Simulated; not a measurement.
`C[C](=O)[AlH][GaH2]` + `C[SiH3]` → `[SiH3][CH2][AlH][GaH2]` + acetaldehyde  (formal exchange of groups at the Al–C bond)

Calculated with an electronic-structure code (gas phase, PBE0-D4/def2-TZVP geometries, no zero-point term in ΔE). CBS: MP2 limit from def2 TZ/QZ plus the TZ coupled-cluster correction, frozen cores. This one scheme is used for every species. Functionals use def2-TZVPP. B3LYP here is the variant with VWN-RPA as its local correlation; programs differ in this. HSE06 is defined as in plane-wave codes. For Ga outer-core shells are correlated without core-valence functions, which leaves a few kJ/mol of doubt a bond. Scalar relativity is left out up to krypton. Each species was taken in one conformer, which may not be the lowest. Close contacts that the SMILES don't draw, and that count in the energies: Ga···O 2.19 Å in `C[C](=O)[AlH][GaH2]`.

```csv
level,ΔE (kJ/mol),difference from CCSD(T)/CBS
BLYP-D4,-3.6,1.7
PBE0-D4,-11.3,-6.0
B3LYP-D4,-5.2,0.1
ωB97X-V,-2.1,3.2
B2PLYP,-1.2,4.1
PBE,-7.1,-1.8
r2SCAN,-7.5,-2.2
PBE0,-8.9,-3.6
B3LYP,-0.6,4.7
r2SCAN0,-9.1,-3.8
HSE06,-9.1,-3.8
CAM-B3LYP,2.0,7.3
HF/def2-TZVPP,2.5,7.8
MP2/def2-TZVPP,-7.8,-2.5
CCSD/def2-TZVPP,-4.3,1.0
CCSD/CBS(def2),-6.3,-1.0
CCSD(T)/CBS,-5.3,0
```

Largest T1 diagnostic among the species: 0.016.

The D4 term adds −4.6 kJ/mol with B3LYP and −2.5 kJ/mol with PBE0; it sums over pairs of atoms, weighted by their polarisabilities, and B3LYP, whose exchange is more repulsive, gets the larger term. At CCSD(T), def2-SVP lies +12.9 kJ/mol from the extrapolated value and def2-TZVPP +2.1 kJ/mol. In def2-TZVPP, CCSD(T) changes the Hartree–Fock value by −5.7 kJ/mol (the triples alone add +1.0 kJ/mol) and MP2 changes it by −10.3 kJ/mol.

CCSD(T)/CBS has its own doubt, a few kJ/mol and more with outer-core shells, so smaller differences from it don't rank the levels.

Wall times of runs on species here (7 to 12 atoms): BLYP-D4/def2-TZVPP single point (4 runs), 0.65 to 2.2 s each; PBE0-D4/def2-TZVPP single point (4 runs), 0.7 to 3.3 s each; B3LYP-D4/def2-TZVPP single point (4 runs), 0.9 to 5.5 s each; wB97X-V/def2-TZVPP single point (4 runs), 2 to 8.5 s each; CCSD(T)/def2-TZVPP single point (4 runs), 3.9 s to 3.7 min each; PBE0-D4/def2-TZVP vibrational analysis (4 runs), 18 s to 3.3 min each. They ran on 4 threads of various Arm Neoverse and Intel Xeon processors. The hosts were shared with other jobs. The program was a development build.
